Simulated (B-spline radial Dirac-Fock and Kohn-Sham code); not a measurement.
Method: Dirac-Fock (average of configuration) total-energy differences with a finite nucleus, the Breit interaction including its frequency dependence, and self-energy and vacuum-polarisation corrections. Computed with a radial finite-basis atomic code. Free atoms and ions in their tabulated ground configurations, energies from the vacuum level.

**Question.** Order these levels by binding energy, lowest first.
A. Ti⁺ 3p1/2
B. Md³⁺ 6p3/2
C. Cs⁵⁺ 5s
D. Db 6p3/2
E. Te²⁺ 5s
F. Md⁺ 6p3/2

**Answer.** F (33.38 eV), E (36.57 eV), D (37.31 eV), A (53.69 eV), B (55.37 eV), C (83.53 eV).
